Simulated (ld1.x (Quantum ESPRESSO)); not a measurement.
**What one change does to a pseudopotential (berkelium, TM)**

| Property | Result |
| --- | --- |
| Element | berkelium (Bk) |
| Generator | ld1.x (Quantum ESPRESSO) 7.5 |
| Type | norm-conserving Troullier–Martins (Kleinman–Bylander form) |
| Functional | PBEsol |
| Relativity | scalar-relativistic |
| Frozen core | [Rn] |
| Valence charge | 11 |
| Reference configuration | 5f9 6d0 7s1.5 7p0 (charge +0.5) |
| Partial waves | 7p (bound, empty): rc 3.35 bohr; 6d (bound, empty): rc 4.20 bohr; 5f (bound): rc 1.00 bohr; 7s (bound): rc 2.55 bohr |
| Local potential | the s channel |
| Core correction | none |

Change: wave 7p (bound): rc 3.35 bohr becomes 7p (bound): rc 2.16 bohr.

Cutoffs: the cutoffs (Ry, on a coarse ladder) from which the occupation-weighted sum of valence levels, in a spherical-Bessel basis at the reference potential, stays within 10 and 1 mRy of its value at 400 Ry; they do not see the model core or the augmentation charge, which bear on the density cutoff. Errors are all-electron minus pseudo energies relative to the spin-unpolarised reference configuration.

Task: What does the change do?

Result: The potential gets neither clearly harder nor softer (200 Ry and 230 Ry → 200 Ry and 230 Ry); a bound ghost appears in p, which as a rule spoils a file; of the 7 tests that both files solve, the error grows in 2 and shrinks in 0 by more than 15 % and 0.3 meV (median size 83.4 → 186.7 meV); the range in which the p phases agree widens (upper end 0.8 → 3.4).

| quantity | base | changed |
| --- | --- | --- |
| cutoff, loose | 200 Ry | 200 Ry |
| cutoff, tight | 230 Ry | 230 Ry |
| bound ghosts | none | p |
| error for 5f9 6d0 7s2 7p0, meV [ΔE -2.61 eV] | +4.5 | +4.5 |
| error for 5f9 6d0 7s1 7p0, meV [ΔE 3.93 eV] | +3.9 | +3.9 |
| error for 5f9 6d0 7s0 7p0, meV [ΔE 16.03 eV] | +179 | +179 |
| error for 5f9 6d0 7s1 7p1, meV [ΔE 0.61 eV] | +7.6 | +187 |
| error for 5f8 6d1 7s1 7p0, meV [ΔE 8.88 eV] | -599 | -599 |
| error for 5f9 6d0 7s0 7p1, meV [ΔE 8.15 eV] | +83 | +368 |
| error for 5f7 6d0 7s0 7p0, meV [ΔE 80.30 eV] | -4614 | -4613 |
| s: phases at 4.57 bohr within 0.05 rad from the reference energy up to (Ry; the scan ends near 5) | 0.4 | 0.4 |
| p: phases at 4.57 bohr within 0.05 rad from the reference energy up to (Ry; the scan ends near 5) | 0.8 | 3.4 |
| d: phases at 4.57 bohr within 0.05 rad from the reference energy up to (Ry; the scan ends near 5) | 0.5 | 0.5 |
| f: phases at 4.57 bohr within 0.05 rad from the reference energy up to (Ry; the scan ends near 5) | n/a | n/a |

Base: These tests converged, but a pseudo level misses the all-electron one widely, so the file describes the atom poorly there or has found another state: 5f7 6d0 7s0 7p0: 5f by 5.1 eV (a node warning on the way). Changed file: These tests converged, but a pseudo level misses the all-electron one widely, so the file describes the atom poorly there or has found another state: 5f7 6d0 7s0 7p0: 5f by 5.1 eV (a node warning on the way). A true bound ghost makes a file unfit for plane-wave use even where its test errors are small: the radial tests pick states by their node count and pass the ghost by.

Run times: of two timed runs behind this, the shorter needed 4.7 s of wall time and the longer 7.4 s, on one thread (processor not recorded).
